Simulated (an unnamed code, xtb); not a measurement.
**C3H10AlNO: which of two structures lies lower**

Structure a is `C[O][Al]([CH3])[CH2]N`, a singlet and structure b is a singlet given by its coordinates. Both are isolated molecules in the gas phase, relaxed with B3LYP/def2-SVP; the shapes shown needn't be the lowest conformers.

a (Å):

```yaml
atoms:
  - { symbol: C, position_ang: [-1.3391, 1.7721, -1.9920] }
  - { symbol: C, position_ang: [2.2575, 0.3496, -2.0742] }
  - { symbol: C, position_ang: [0.4113, -1.8837, -0.0634] }
  - { symbol: Al, position_ang: [0.6107, -0.2661, -1.1951] }
  - { symbol: N, position_ang: [-0.9248, -2.1962, 0.4943] }
  - { symbol: O, position_ang: [-0.8393, 0.6251, -1.3769] }
  - { symbol: H, position_ang: [-2.1552, 1.5183, -2.6947] }
  - { symbol: H, position_ang: [-1.7612, 2.4683, -1.2427] }
  - { symbol: H, position_ang: [-0.5706, 2.3287, -2.5648] }
  - { symbol: H, position_ang: [2.1528, 0.3381, -3.1740] }
  - { symbol: H, position_ang: [2.5042, 1.3891, -1.7940] }
  - { symbol: H, position_ang: [3.1289, -0.2772, -1.8214] }
  - { symbol: H, position_ang: [1.1329, -1.8271, 0.7757] }
  - { symbol: H, position_ang: [0.7679, -2.7677, -0.6281] }
  - { symbol: H, position_ang: [-1.2627, -1.3985, 1.0350] }
  - { symbol: H, position_ang: [-1.5995, -2.2838, -0.2674] }
```

b (Å):

```yaml
atoms:
  - { symbol: C, position_ang: [-0.5019, 1.3589, -2.5290] }
  - { symbol: C, position_ang: [-0.4721, 1.5380, -0.0351] }
  - { symbol: C, position_ang: [2.5417, -0.0139, -0.2745] }
  - { symbol: Al, position_ang: [0.6459, -0.0562, 0.2413] }
  - { symbol: N, position_ang: [-0.0207, -1.5090, 1.0386] }
  - { symbol: O, position_ang: [-0.4796, 0.7126, -1.2728] }
  - { symbol: H, position_ang: [0.3586, 2.0434, -2.6451] }
  - { symbol: H, position_ang: [-0.4545, 0.5859, -3.3105] }
  - { symbol: H, position_ang: [-1.4360, 1.9364, -2.6455] }
  - { symbol: H, position_ang: [0.0224, 2.5029, -0.2400] }
  - { symbol: H, position_ang: [-1.5079, 1.7108, 0.2972] }
  - { symbol: H, position_ang: [2.7536, 0.7606, -1.0314] }
  - { symbol: H, position_ang: [3.1919, 0.1983, 0.5925] }
  - { symbol: H, position_ang: [2.8773, -0.9791, -0.6926] }
  - { symbol: H, position_ang: [-0.9477, -1.5861, 1.4455] }
  - { symbol: H, position_ang: [0.4400, -2.4134, 1.0710] }
```

Close contacts (Å): C1–O6 1.41, C2–Al4 1.97, C2–O6 1.49, C3–Al4 1.97, Al4–N5 1.79, Al4–O6 2.04, C1–H7 1.11, C1–H8 1.10, C1–H9 1.10, C2–H10 1.10, C2–H11 1.10, C3–H12 1.10, C3–H13 1.10, C3–H14 1.10, N5–H15 1.02, N5–H16 1.02.

Problem. Estimate E(b) − E(a) at the level CCSD(T)/def2-SVP + ΔMP2/def2-TZVPP.

Solution. Calculated at CCSD(T)/def2-SVP + ΔMP2/def2-TZVPP: E(b) − E(a) = +5.7 kcal/mol, so structure a lies lower.

Level by level:

| level | geometry | E(b) − E(a) (kcal/mol) | departure from the last row (kcal/mol) | job, with rough time for the two |
| --- | --- | --- | --- | --- |
| B3LYP/def2-SVP | B3LYP/def2-SVP | +7.8 | +2.1 | optimisation, 4 min |
| HF/def2-SVP | B3LYP/def2-SVP | +7.6 | +1.8 | part of the CCSD(T) run |
| MP2/def2-SVP | B3LYP/def2-SVP | +6.3 | +0.6 | part of the CCSD(T) run |
| CCSD(T)/def2-SVP | B3LYP/def2-SVP | +6.2 | +0.5 | single point |
| CCSD(T)/def2-SVP + ΔMP2/def2-TZVPP | B3LYP/def2-SVP | +5.7 |  | single point, 78 s |

None of the levels shown reverses the order. The largest departure from CCSD(T)/def2-SVP + ΔMP2/def2-TZVPP is that of B3LYP/def2-SVP, 2.1 kcal/mol. A small imaginary or near-zero mode remains, so no thermal terms are given. Levels run at GFN2-xTB geometries aren't shown. The last row adds to CCSD(T) the change of the MP2 difference between the two basis sets, here −0.5 kcal/mol.

The correlated steps freeze 10 core orbitals. Run with the unnamed code, xtb 6.7.1; the last row on 2 threads of Intel(R) Xeon(R) Platinum 8375C CPU @ 2.90GHz (Ice Lake) on a shared host.
